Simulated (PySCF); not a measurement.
Highest occupied level (eV) of eight silicon and germanium compounds: PBE beside M06-2X, computed with PySCF for isolated molecules in the bases named; differences from unrounded values. The eight are the first of their class met in an unordered collection, after screening for sound electronic states; none was chosen by its value. Each molecule has one DFT geometry for both levels.

| molecule | basis | M06-2X | PBE | difference |
|---|---|---|---|---|
| C4H8OSi, SMILES C(#CCCO)[SiH3] | def2-TZVP | -8.93 | ___ | ___ |
| GeH₂ClBr, SMILES [Cl][GeH2][Br] | def2-TZVPD | -9.85 | -7.35 | 2.50 |
| C2H5ClO2Si, SMILES C=C(Cl)[SiH](O)O | def2-TZVP | -9.08 | -6.68 | 2.41 |
| C₄H₁₁NSi, SMILES C[SiH2]N=C(C)C | def2-TZVP | -7.96 | -5.27 | 2.69 |
| C2H12OSi3, SMILES [C@@H]([SiH3])(C)O[SiH2][SiH3] | def2-TZVP | -8.90 | -6.51 | 2.39 |
| C4H11NSi, SMILES N(=C(\[SiH3])C)/CC | def2-TZVP | -8.17 | ___ | ___ |
| CH8F2Si3, SMILES FC[SiH2][Si@@H](F)[SiH3] | def2-TZVP | -8.79 | ___ | ___ |
| FGeH5SSi, SMILES [SiH2]([S][GeH3])F | def2-TZVP | -8.82 | -6.48 | 2.35 |

**Question.** Some entries are withheld; supply them. (An estimate is asked for; the answer gives what the named calculation found.)

**Answer.** 
- C4H11NSi, SMILES N(=C(\[SiH3])C)/CC, PBE: -5.48
- C4H11NSi, SMILES N(=C(\[SiH3])C)/CC, difference: 2.70
- CH8F2Si3, SMILES FC[SiH2][Si@@H](F)[SiH3], PBE: -6.68
- CH8F2Si3, SMILES FC[SiH2][Si@@H](F)[SiH3], difference: 2.11
- C4H8OSi, SMILES C(#CCCO)[SiH3], PBE: -6.38
- C4H8OSi, SMILES C(#CCCO)[SiH3], difference: 2.56

PBE lies below M06-2X in 0 and above it in 8 of the eight; the mean signed difference is 2.46 and the largest 2.70 eV.
